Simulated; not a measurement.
(Me2Al-mu-SH)3 (C₆H₂₁Al₃S₃), relaxed as a singlet with RKS PBE-D4/def2-SVP, starting from the GFN2-xTB geometry. Force threshold 0.03 eV/Å.

Start:

```xyz
33

Al    0.3868   -2.2980   -0.3456
C    -0.0611   -1.8169   -2.2308
C     0.7971   -3.9718    0.6444
S     2.1618   -0.8394    0.2163
Al    2.0308    1.5376    0.0066
C     2.3958    2.1417    1.8675
C     2.6564    1.7514   -1.8708
S    -0.2892    2.0416   -0.1982
Al   -2.2024    0.8675    0.5654
C    -2.4191    1.5955    2.4003
C    -3.3054    0.5991   -1.0757
S    -1.3518   -1.3343    0.9847
H    -0.9121   -2.3769   -2.6348
H    -0.2892   -0.7529   -2.3841
H     0.7848   -2.0424   -2.8900
H     0.8711   -3.8427    1.7309
H     1.7417   -4.4218    0.3228
H     0.0287   -4.7346    0.4813
H     1.8588   -0.8621    1.5096
H     1.6233    1.8135    2.5765
H     2.4083    3.2355    1.9243
H     3.3552    1.8038    2.2746
H     3.7404    1.6077   -1.9288
H     2.2210    1.0055   -2.5493
H     2.4544    2.7325   -2.3133
H    -0.3690    1.5437   -1.4275
H    -2.6433    2.6675    2.3937
H    -3.2177    1.1183    2.9772
H    -1.5025    1.4801    2.9940
H    -4.2347    0.0790   -0.8154
H    -3.6138    1.5502   -1.5218
H    -2.8473    0.0141   -1.8827
H    -2.2577   -1.8919    0.1989
```

```json
{"step": "1", "energy (eV)": "-58813.3871", "largest force component (eV/Å)": "0.803", "SCF passes": "21"}
{"step": "2", "energy (eV)": "-58813.7761", "largest force component (eV/Å)": "0.322", "SCF passes": "18"}
{"step": "3", "energy (eV)": "-58813.8453", "largest force component (eV/Å)": "0.105", "SCF passes": "18"}
{"step": "4", "energy (eV)": "-58813.8783", "largest force component (eV/Å)": "0.188", "SCF passes": "18"}
{"step": "5", "energy (eV)": "-58813.9068", "largest force component (eV/Å)": "0.203", "SCF passes": "18"}
{"step": "6", "energy (eV)": "-58813.9161", "largest force component (eV/Å)": "0.253", "SCF passes": "18"}
{"step": "7", "energy (eV)": "-58813.9295", "largest force component (eV/Å)": "0.171", "SCF passes": "18"}
{"step": "8", "energy (eV)": "-58813.9381", "largest force component (eV/Å)": "0.022", "SCF passes": "18"}
{"step": "9", "energy (eV)": "-58813.9408", "largest force component (eV/Å)": "0.068", "SCF passes": "18"}
{"step": "10", "energy (eV)": "-58813.9412", "largest force component (eV/Å)": "0.043", "SCF passes": "19"}
{"step": "11", "energy (eV)": "-58813.9417", "largest force component (eV/Å)": "0.012", "SCF passes": "19"}
```

Force components are those of the run's own axes.

End:

```xyz
33

Al    0.383   -2.207   -0.328
C     0.047   -1.707   -2.205
C     0.676   -4.081    0.193
S     2.200   -0.908    0.515
Al    1.929    1.426    0.036
C     2.160    2.359    1.753
C     2.954    1.665   -1.627
S    -0.333    1.894   -0.585
Al   -2.094    0.790    0.572
C    -2.288    1.818    2.237
C    -3.496    0.422   -0.763
S    -1.218   -1.356    1.236
H    -0.887   -2.183   -2.574
H    -0.050   -0.618   -2.389
H     0.870   -2.074   -2.856
H     0.889   -4.200    1.276
H     1.535   -4.512   -0.365
H    -0.209   -4.711   -0.041
H     1.830   -0.925    1.827
H     1.401    2.056    2.506
H     2.070    3.458    1.624
H     3.161    2.162    2.194
H     4.036    1.480   -1.458
H     2.626    0.970   -2.429
H     2.852    2.698   -2.023
H    -0.382    1.231   -1.775
H    -2.632    2.855    2.034
H    -3.031    1.351    2.918
H    -1.332    1.892    2.798
H    -4.345   -0.141   -0.317
H    -3.917    1.362   -1.178
H    -3.115   -0.177   -1.617
H    -2.289   -2.087    0.811
```

By distances, no bond broke or formed. The bond that changes most is S12–H33, from 1.32 to 1.36 Å (atoms count from 1). A close non-bonded pair moves further: H14–H26, from 2.49 to 1.98 Å.

The force fell under the threshold at step 8, but the optimiser went on and released 0.004 eV more. No frequencies were taken in this run, so the end may be a saddle point.

Hardware: 4 threads of Arm Neoverse V1 on a shared host. Wall time 69 s.
